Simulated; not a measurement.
Reactions of CH7BClNSi (`C[SiH2]B(N)Cl`).

Calculated with an electronic-structure code (gas phase, PBE0-D4/def2-TZVP geometries, no zero-point term in ΔE). CCSD(T)/CBS is the MP2 limit (def2-TZVPP, def2-QZVPP) plus CCSD(T) − MP2 in def2-TZVPP, frozen cores. This one scheme is used for every species. Functionals use def2-TZVPP. def2 core potentials past Kr. For Sb outer-core shells are correlated without core-valence functions, which leaves a few kJ/mol of doubt a bond. One conformer a species, not always the lowest.

```
                                                                     reaction  B2PLYP (kJ/mol)  CCSD(T)/CBS(def2) (kJ/mol)
                                `C[SiH2]B(N)Cl` + H₂O → `C[SiH2]B(O)Cl` + NH₃               -3                           2
                 `C[SiH2]B(N)Cl` + `[SH][SbH2]` → `C[SiH2][S][SbH2]` + `NBCl`              -85                         -86
                              `C[SiH2]B(N)Cl` + `CCS` → `CCS[SiH2]C` + `NBCl`              -77                         -77
`C[SiH2]B(N)Cl` + `[F][AlH][NH][SiH3]` → `C[SiH2]BCl` + `N[SiH2][NH][AlH][F]`               81                          78
                `C[SiH2]B(N)Cl` + `CCC(Cl)Cl` → `C[SiH2]C(Cl)Cl` + `CCB(N)Cl`              -35                         -34
                      `C[SiH2]B(N)Cl` + `N=C(O)F` → `C[SiH2]OC(=N)F` + `NBCl`              -99                         -95
            `C[SiH2]B(N)Cl` + `CB1N[SiH2]1` → `CB(N)Cl` + `C[SiH2]B1N[SiH2]1`              -12                         -13
                                              `C[SiH2]B(N)Cl` → `N[SiH2]CBCl`               48                          46
                     `C[SiH2]B(N)Cl` + `[AlH3]` → `C[SiH2][B](N)[AlH2]` + HCl              125                         119
                                `C[SiH2]B(N)Cl` + H₂O → `NB(O)Cl` + `C[SiH3]`             -139                        -126
```

Largest T1 diagnostic: 0.014, for `C[SiH2]B1N[SiH2]1`.

Wall-clock times of runs on species here (2 to 15 atoms): PBE0-D4/def2-TZVPP single point (26 runs), 0.2 to 4.2 s each on 2 to 4 threads, plus one NVIDIA H100 GPU for one of the runs; PBE0-D4/def2-TZVP vibrational analysis (18 runs), 0.8 s to 3.5 min each on 2 to 4 threads. They ran on various AMD EPYC, Arm Neoverse and Intel Xeon processors (where recorded). Some hosts and some GPUs were shared with other jobs. The program was a development build.
